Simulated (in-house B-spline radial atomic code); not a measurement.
**Binding energies in the radon ion Rn⁶⁺**

NIST's tabulated ground configuration is [Xe] 4f14 5d10 6s2; each binding energy is the energy of the ion with one electron taken from that subshell, relaxed, less that of the parent. Level of theory: Dirac-Hartree-Fock, average of configuration, Fermi nucleus of rms radius 5.6915 fm; calculated with a B-spline radial code for spherical atoms. Energies include first-order Breit, QED and recoil terms.

```
subshell  X-ray name  binding energy (eV)  -ε (eV)  relaxation (eV)
      1s           K              98473.9  99151.7             96.1
   2p1/2          L2              17411.7  17550.3             61.9
   2p3/2          L3              14692.7  14795.7             57.0
      3s          M1               4564.1   4610.9             30.6
   3p1/2          M2               4238.7   4286.1             32.1
   3p3/2          M3               3617.7   3655.8             29.4
   3d3/2          M4               3095.7   3134.4             32.8
   3d5/2          M5               2967.7   3003.5             31.9
      4s          N1               1179.2   1195.2             12.2
   4p1/2          N2               1035.3   1051.0             12.3
   4p3/2          N3                  878    890.5             10.8
   4d3/2          N4                645.6    657.3             10.9
   4d5/2          N5                616.3    627.1             10.5
   4f5/2          N6                310.5    321.1             10.8
   4f7/2          N7                303.7    313.9             10.6
      5s          O1                295.2    298.9              2.9
   5p1/2          O2                240.9    244.2              2.7
   5p3/2          O3                208.2    210.6              2.2
   5d3/2          O4                127.1    128.8              1.7
   5d5/2          O5                122.6    124.1              1.5
      6s          P1                88.23    88.68             0.30
```

Relaxation = -ε minus the binding energy without Breit, QED and recoil terms.

Emission lines follow as differences of binding energies, with λ = 12398.42 eV·Å / E:

| line | holes | energy (eV) | wavelength (Å) |
| --- | --- | --- | --- |
| K-L3 | 1s → 2p3/2 | 83781.2 | 0.14799 |
| K-L2 | 1s → 2p1/2 | 81062.2 | 0.15295 |
| K-M3 | 1s → 3p3/2 | 94856.2 | 0.13071 |
| L3-M5 | 2p3/2 → 3d5/2 | 11725.0 | 1.0574 |
| L2-M4 | 2p1/2 → 3d3/2 | 14316.0 | 0.86605 |
| L3-M1 | 2p3/2 → 3s | 10128.6 | 1.2241 |
| L2-N4 | 2p1/2 → 4d3/2 | 16766.1 | 0.73949 |
| M5-N7 | 3d5/2 → 4f7/2 | 2664.0 | 4.6541 |
| M4-N6 | 3d3/2 → 4f5/2 | 2785.2 | 4.4515 |

**Question.** What screening constant σ does Moseley's law, E = (3/4)·13.6057 eV·(Z - σ)², need for K-L3?

**Answer.** σ = -4.61.

Moseley's non-relativistic formula needs a falling, then negative, screening constant for heavy elements, because relativity binds the 1s electron more strongly than the formula allows.

**Question.** What does it cost to remove two 3d3/2 electrons?

**Answer.** 6288.6 eV, which is 97.26 eV more than the two single binding energies together.

**Question.** What does it cost to remove both a 4f5/2 and a 5d5/2 electron?

**Answer.** 456.11 eV, which is 22.97 eV more than the two single binding energies together.

Timing: 35 timed runs behind this took 2 to 2.8 s of wall time each (median 2.1 s), on one thread (processor not recorded).
